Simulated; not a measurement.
Values are calculated unless marked as measured or tabulated.
Gd2+, configuration [Xe] 4f7 5d1. Level of theory: Dirac Kohn-Sham, PW91, spin-unpolarised, spherical densities, point nucleus; open shells fill j = l - 1/2 first (a radial shooting solver on a logarithmic mesh with Libxc functionals).

Unscreened Slater integrals over Kohn-Sham orbitals (cm^-1). Large and small components are both included. Empty in this configuration: 6s1/2.

\begin{tabular}{lr}
integral & value \\ \hline
F0(5d3/2,5d3/2) & 84608 \\
F2(5d3/2,5d3/2) & 43579 \\
F0(5d3/2,4f7/2) & 108600 \\
F2(5d3/2,4f7/2) & 27349 \\
G3(5d3/2,4f7/2) & 10943 \\
G5(5d3/2,4f7/2) & 8214.9 \\
F0(5d3/2,4f5/2) & 108760 \\
F2(5d3/2,4f5/2) & 27023 \\
G1(5d3/2,4f5/2) & 13645 \\
G3(5d3/2,4f5/2) & 10650 \\
F0(5d3/2,5p3/2) & 98797 \\
F2(5d3/2,5p3/2) & 47185 \\
G1(5d3/2,5p3/2) & 55551 \\
G3(5d3/2,5p3/2) & 34090 \\
F0(5d3/2,6s1/2) & 65710 \\
G2(5d3/2,6s1/2) & 19587 \\
F0(4f7/2,4f7/2) & 236180 \\
F2(4f7/2,4f7/2) & 110380 \\
F4(4f7/2,4f7/2) & 68885 \\
F6(4f7/2,4f7/2) & 49455 \\
F0(4f7/2,4f5/2) & 237740 \\
F2(4f7/2,4f5/2) & 111180 \\
F4(4f7/2,4f5/2) & 69401 \\
G2(4f7/2,4f5/2) & 110940 \\
G4(4f7/2,4f5/2) & 69258 \\
G6(4f7/2,4f5/2) & 49729 \\
F0(4f7/2,5p3/2) & 149690 \\
F2(4f7/2,5p3/2) & 51685 \\
G2(4f7/2,5p3/2) & 27490 \\
G4(4f7/2,5p3/2) & 21065 \\
F0(4f7/2,6s1/2) & 74712 \\
G3(4f7/2,6s1/2) & 3110.2 \\
F0(4f5/2,4f5/2) & 239330 \\
F2(4f5/2,4f5/2) & 112010 \\
F4(4f5/2,4f5/2) & 69936 \\
F0(4f5/2,5p3/2) & 150090 \\
F2(4f5/2,5p3/2) & 51331 \\
G2(4f5/2,5p3/2) & 26899 \\
G4(4f5/2,5p3/2) & 20683 \\
F0(4f5/2,6s1/2) & 74781 \\
G3(4f5/2,6s1/2) & 3045.0 \\
F0(5p3/2,5p3/2) & 125000 \\
F2(5p3/2,5p3/2) & 67308 \\
F0(5p3/2,6s1/2) & 70661 \\
G1(5p3/2,6s1/2) & 6361.0 \\
F0(6s1/2,6s1/2) & 57567 \\
\end{tabular}

The run behind this took 0.19 s (wall time) on one thread (processor not recorded).
